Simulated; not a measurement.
All-electron atom: Pt62+ in [Ne] 3s2 3p4 (the NIST ground configuration).

Calculated with a radial shooting solver on a logarithmic mesh with Libxc functionals: Dirac Kohn-Sham, BLYP, spin-unpolarised, spherical densities, finite nucleus; open shells fill j = l - 1/2 first; Fermi nuclear charge, rms radius 5.427 fm.

Energy parts (eV):
total: -384014.95
kinetic: 453346.16
electron-nucleus: -870300.75
Hartree: 37865.35
exchange-correlation: -4925.71

Orbitals (lengths in bohr, moments of r in powers of bohr; r(max) is where P^2 peaks):
orbital,occ.,eigenvalue (eV),<r^4>,<r>,<r^2>,r(max),small-component weight
1s1/2,2,-83284.19,4.515e-07,0.01715,0.0004061,0.01062,8.75e-02
2s1/2,2,-18567.98,0.00006280,0.07098,0.006012,0.06114,2.04e-02
2p1/2,2,-18057.06,0.00003717,0.05843,0.004252,0.04508,2.04e-02
2p3/2,4,-16291.92,0.00005605,0.06659,0.005382,0.05223,1.83e-02
3s1/2,2,-7382.929,0.001743,0.1733,0.03440,0.1650,7.90e-03
3p1/2,2,-7192.143,0.001454,0.1625,0.03074,0.1531,7.83e-03
3p3/2,2,-6727.322,0.001899,0.1749,0.03539,0.1658,7.27e-03

The highest occupied level is 3p3/2 at -6727.3 eV. Summed over all electrons, <r^2> = 0.2439 bohr^2, which gives a Langevin (diamagnetic) susceptibility term of -0.193 x 10^-6 cm^3/mol. For comparison, the ionisation energy in NIST's Atomic Spectra Database is 6787 eV (theoretical). In exact Kohn-Sham theory the highest level is minus the ionisation energy, but local and semilocal functionals leave it too shallow, through self-interaction and a potential that decays too fast; potentials with the right tail come closer. The density falls to 0.001 e/bohr^3 at r = 0.54 bohr.

Beside tabulated values, note that spin-unpolarised runs miss the spin-polarisation part of the exchange energy of open shells.

Timing: the run behind this took 0.05 s of wall time on one thread (processor not recorded).
